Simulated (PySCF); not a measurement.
H3O2, charge +1, singlet, geometry from GFN2-xTB.

PySCF was given this input:
```python
from pyscf import gto, scf, dft

mol = gto.M(
    atom='''
O     0.134649    0.561650   -0.320450
O    -0.156536   -0.648209    0.358802
H     1.083638    0.770808   -0.079737
H    -0.424834   -1.316946   -0.308668
H    -0.483706    1.238606    0.081590
''',
    basis='sto-3g',
    charge=1,
    spin=0,
    verbose=4,
    symmetry=True,
)

mf = dft.RKS(mol)
mf.xc = 'r2scan'
mf.kernel()
mf.analyze()
```

**Question.** What is the computed HOMO energy (R2SCAN/STO-3G (PySCF))?

**Answer.** -12.71 eV

**Question.** What HOMO-LUMO gap does R2SCAN/STO-3G give?

**Answer.** 6.12 eV

**Question.** Predict the nuclear repulsion energy from R2SCAN/STO-3G.

**Answer.** 43.9227 Eh

**Question.** Predict the total energy from R2SCAN/STO-3G.

**Answer.** -149.7388 Eh
